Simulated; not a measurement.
Species: Cs I. Configuration: [Xe] 6s1 (the NIST ground configuration).

Calculated with a radial shooting solver on a logarithmic mesh with Libxc functionals: scalar-relativistic Kohn-Sham, LDA (Slater exchange, VWN5 correlation), spin-unpolarised, spherical densities, finite nucleus; Fermi nuclear charge, rms radius 4.8041 fm.

Energy parts (Ry):
| part | energy |
|---|---|
| total | -15561.1219 |
| kinetic | 16389.9143 |
| electron-nucleus | -37667.5353 |
| Hartree | 6088.2459 |
| exchange-correlation | -371.7468 |

Orbitals (lengths in bohr, moments of r in powers of bohr; r(max) is where P^2 peaks):
orbital  occ.  eigenvalue (Ry)      <r^2>   r(max)
1s          2        -2628.181  0.0009266  0.01680
2s          2        -412.3424    0.01486  0.09498
2p          6        -370.1154    0.01178  0.07620
3s          2        -85.68845     0.1025   0.2728
3p          6        -72.09454     0.1025   0.2668
3d         10        -52.07670    0.08852   0.2202
4s          2        -16.14851     0.5456   0.6424
4p          6        -11.79616     0.6233   0.6728
4d         10         -5.45833     0.8170   0.7207
5s          2         -1.97715      3.403    1.538
5p          6         -1.00032      4.989    1.774
6s          1         -0.16342      35.04    4.653
6p          0         -0.05728      70.24    6.590
5d          0         -0.03509      42.91    3.459

The highest occupied level is 6s at -2.223 eV. The electron density at the nucleus is 3.052e+05 e/bohr^3 (large components only).

Time and hardware: the run behind this took 0.13 s (wall time) on one thread (processor not recorded).
